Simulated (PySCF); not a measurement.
Someone meant to run B3LYP/6-31G, IEF-PCM(water) (PySCF) on CH₇GaO (SMILES O.[CH3][GaH2]), singlet, geometry from GFN2-xTB (such geometries of metal compounds can be far from the true shape).

Input for PySCF:
```python
from pyscf import gto, scf, dft, solvent

mol = gto.Mole()
mol.atom = '''
    Ga    0.409812   -0.202989   -0.125887
    H     1.137772   -0.922036    1.059729
    H     1.385254    0.740739   -0.917171
    C    -1.307801   -0.859214   -0.934327
    H    -1.798822   -0.077628   -1.523936
    H    -2.011039   -1.179088   -0.158908
    H    -1.158458   -1.712667   -1.602145
    O    -0.264847    1.358216    1.225515
    H    -0.717660    2.172514    0.976730
    H     0.424355    1.560367    1.870043
'''
mol.basis = '6-31g'
mol.charge = 0
mol.spin = 0
mol.verbose = 4
mol.build()

mf = dft.RKS(mol)
mf.xc = 'b3lyp'
mf = mf.PCM()
mf.with_solvent.method = 'IEF-PCM'
mf.with_solvent.eps = 'water'
mf.kernel()
```

Output, abridged:

```
level_shift factor = 0
DIIS = <class 'pyscf.scf.diis.CDIIS'>
diis_start_cycle = 1
diis_space = 8
diis_damp = 0
SCF conv_tol = 1e-09
SCF conv_tol_grad = None
SCF max_cycles = 50
direct_scf = True
direct_scf_tol = 1e-13
XC library pyscf.dft.libxc version 7.1.2
    S. Lehtola, C. Steigemann, M. J. T. Oliveira, and M. A. L. Marques,  SoftwareX 7, 1–5 (2018)
XC functionals = b3lyp
    P. J. Stephens, F. J. Devlin, C. F. Chabalowski, and M. J. Frisch,  J. Phys. Chem. 98, 11623 (1994)
radial grids:
    Treutler-Ahlrichs [JCP 102, 346 (1995); DOI:10.1063/1.469408] (M4) radial grids

becke partition: Becke, JCP 88, 2547 (1988); DOI:10.1063/1.454033
pruning grids: <function nwchem_prune>
grids dens level: 3
symmetrized grids: False
atomic radii adjust function: <function treutler_atomic_radii_adjust>
small_rho_cutoff = 0
******** <class 'pyscf.solvent.pcm.PCM'> (In testing) ********

WARN: PCM is an experimental feature. It is still in testing.
Features and APIs may be changed in the future.

lebedev_order = 29 (302 grids per sphere)
eps = water
frozen = False
Set gradient conv threshold to 3.16228e-05
Initial guess from minao.
tot grids = 117760
Traceback (most recent call last):
  File "input.py", line 27, in <module>
  File "<string>", line 2, in kernel
  File "site-packages/pyscf/scf/hf.py", line 2099, in scf
  File "site-packages/pyscf/scf/hf.py", line 132, in kernel
  File "site-packages/pyscf/solvent/_attach_solvent.py", line 88, in get_veff
  File "site-packages/pyscf/solvent/ddcosmo.py", line 764, in kernel
  File "site-packages/pyscf/solvent/pcm.py", line 470, in _get_vind
  File "site-packages/pyscf/solvent/pcm.py", line 433, in build
TypeError: unsupported operand type(s) for -: 'str' and 'float'
```

What went wrong, and how is it mended?

Eps was given the solvent's name. The program stops before any SCF cycle: `TypeError: unsupported operand type(s) for -: 'str' and 'float'`. Mend: 78.3553.
```diff
 mf.with_solvent.method = 'IEF-PCM'
-mf.with_solvent.eps = 'water'
+mf.with_solvent.eps = 78.3553
 mf.kernel()
```
The mended run converges to -2042.08187 Eh.
